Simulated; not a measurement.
A set of 12 reactions (hydrogenolysis), with CCSD(T)/CBS values in kJ/mol:

```csv
reaction,ΔE
`C=C[SiH](N)CC` + H₂ → `C=C[SiH2]N` + `CC`,-23.3
`O[SiH](Cl)O[SiH2]Cl` + H₂ → `Cl[SiH2]O[SiH2]Cl` + H₂O,97.9
`CC[SiH](F)[AlH2]` + H₂ → `CC[SiH2][AlH2]` + H–F,103.2
`Cl[SiH2]/C=C\[Si](Cl)(Cl)Cl` + H₂ → `Cl[SiH](Cl)Cl` + `C=C[SiH2]Cl`,-20.5
`O[SiH]1OCS1` + H₂ → `C1O[SiH2]S1` + H₂O,108.5
`C=[C](Cl)[AlH][F]` + H₂ → `C=CCl` + `[F][AlH2]`,-3.3
`[OH][Al]([O][SiH3])[O][SiH3]` + H₂ → `[SiH3][O][AlH][O][SiH3]` + H₂O,110.0
`[CH3][Ga]([NH2])[CH2]F` + H₂ → `[CH3][GaH][CH2]F` + NH₃,36.4
`OC(F)([SiH3])[SeH]` + H₂ → `FC([SiH3])[SeH]` + H₂O,-87.0
`C[Si]1(O)[BH][AlH]1` + H₂ → `C[SiH]1[BH][AlH]1` + H₂O,82.5
`BC(F)[SiH2][SiH3]` + H₂ → `BC(F)[SiH3]` + SiH₄,-18.8
`C[Se]CO` + H₂ → `C[SeH]` + CH₃OH,-41.2
```

Gas-phase electronic energies from the program, PBE0-D4/def2-TZVP geometries. CCSD(T)/CBS adds triple-zeta CCSD(T) − MP2 to the extrapolated MP2 energy (def2 sets, frozen cores). This one scheme is used for every species. DFT in def2-TZVPP. B3LYP here is the variant with VWN-RPA as its local correlation; programs differ in this. For Ga, Se outer-core shells are correlated without core-valence functions, which leaves a few kJ/mol of doubt a bond. Scalar relativity is left out up to krypton. Each species was taken in one conformer, which may not be the lowest.

Task: Give the mean, mean absolute and largest difference (level minus CCSD(T)/CBS, kJ/mol) for: r2SCAN-D4, PBE0-D4, B3LYP-D4, ωB97X-V, ωB97M-V, r2SCAN, PBE0, B3LYP, HF/def2-TZVPP, MP2/def2-TZVPP, CCSD(T)/def2-TZVPP, SCS-MP2/def2-QZVPP, HF/CBS(def2), MP2/CBS(def2). (An estimate is asked.)

Result: Computed: 
```csv
level,mean,mean absolute,largest
r2SCAN-D4,5.9,6.5,14.9
PBE0-D4,-1.5,4.5,-10.4
B3LYP-D4,1.8,3.9,9.2
ωB97X-V,-0.8,4.1,10.2
ωB97M-V,0.7,4.0,8.9
r2SCAN,4.2,6.0,13.8
PBE0,-6.8,7.8,-14.3
B3LYP,-7.7,9.3,-24.3
HF/def2-TZVPP,-19.5,20.2,-43.7
MP2/def2-TZVPP,4.6,5.1,9.0
CCSD(T)/def2-TZVPP,-1.0,1.9,-3.6
SCS-MP2/def2-QZVPP,0.0,3.2,-9.9
HF/CBS(def2),-19.5,20.6,-44.9
MP2/CBS(def2),5.5,5.7,9.3
```

The largest T1 diagnostic in the set is 0.014, for `C[SiH]1[BH][AlH]1` (customary mark 0.02).

CCSD(T)/CBS is a level of theory with its own doubt, and the functionals carry their triple-zeta basis error, so these figures describe this set and don't rank the functionals.

Wall times of runs on species here (2 to 17 atoms): PBE0-D4/def2-TZVPP single point (33 runs), 0.05 to 6.5 s each on 2 to 8 threads, plus one NVIDIA H100 GPU for 3 of the runs; B97M-V/def2-TZVPP single point (25 runs), 0.15 to 21 s each on 2 to 8 threads, plus one NVIDIA H100 GPU for 2 of the runs; MP2/def2-QZVPP single point (23 runs), 3.2 to 51 s each on 2 to 8 threads, plus one NVIDIA H100 GPU for 3 of the runs; PBE0-D4/def2-TZVP vibrational analysis (23 runs), 0.15 s to 5.3 min each on 2 to 8 threads. They ran on various AMD EPYC, Arm Neoverse and Intel Xeon processors (where recorded). Some hosts and some GPUs were shared with other jobs. The program was a development build.
